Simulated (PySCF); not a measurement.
C$_{5}$H$_{14}$NSi, doublet, geometry from GFN2-xTB. Base run: DF-B3LYP/6-31G (PySCF).

Here is a job for PySCF.
```python
from pyscf import gto, scf, dft

mol = gto.Mole()
mol.atom = '''
    C     1.926319   -0.484117    1.035644
    N     1.170869    0.074577    0.028461
    C     1.924257    0.476404   -1.135008
    Si   -0.576743   -0.015908    0.033241
    C    -1.250230    1.216673   -1.252876
    C    -1.186991    0.459722    1.775564
    C    -1.205305   -1.775641   -0.386387
    H     1.429950   -0.749988    1.944652
    H     2.984350   -0.309867    1.034691
    H     2.747855    1.130786   -0.838895
    H     1.283566    1.010938   -1.829038
    H     2.349555   -0.391901   -1.647779
    H    -0.818400    2.205887   -1.138130
    H    -1.068901    0.885944   -2.270562
    H    -2.324341    1.316771   -1.136714
    H    -0.986022   -0.327449    2.494708
    H    -2.259074    0.628916    1.774923
    H    -0.709847    1.365349    2.137048
    H    -0.948864   -2.062525   -1.402616
    H    -0.765578   -2.512255    0.279892
    H    -2.284223   -1.848183   -0.288406
'''
mol.basis = '6-31g'
mol.charge = 0
mol.spin = 1
mol.verbose = 4
mol.build()

mf = dft.UKS(mol)
mf.xc = 'b3lyp'
mf = mf.density_fit(auxbasis='def2-universal-jkfit')
mf.kernel()
```

Each row names what was changed in the base input (with any setting that the change needs).

| change | ΔE vs base (kcal/mol) | <S^2> | SCF cycles | dipole (D) |
|---|---|---|---|---|
| base | 0.000 | 0.753 | 11 | 1.17 |
| charge = -1; multiplicity = 1 | 54.41 | 0.000 | 14 | - |
| charge = 0; multiplicity = 4 | 179.5 | 3.757 | 17 | 1.62 |
| charge = 0; multiplicity = 6 | 384.8 | 8.758 | 21 | 1.85 |
| charge = 1; multiplicity = 3 | 203.7 | 2.008 | 13 | - |
| charge = 1; multiplicity = 1 | 131.6 | 0.000 | 11 | - |
| charge = 0; multiplicity = 6; reference = restricted open-shell | 386.4 | 8.750 | 19 | 1.85 |
| charge = 2; multiplicity = 2 | 466.0 | 0.755 | 21 | - |
| charge = 2; multiplicity = 2; reference = restricted open-shell | 466.5 | 0.750 | 18 | - |
| reference = restricted open-shell | 0.557 | 0.750 | 10 | 1.17 |

Open shells are given as the SCF converged; they aren't shown to be the lowest states, and a large step between rows can be another state.

All states are at the same geometry, so the differences are vertical. Another spin state of an ion may lie lower. Anions depend strongly on diffuse functions, and one that lies above the neutral species isn't bound at this level. A row whose <S^2> is well above S(S+1) is a mixture of spin states.
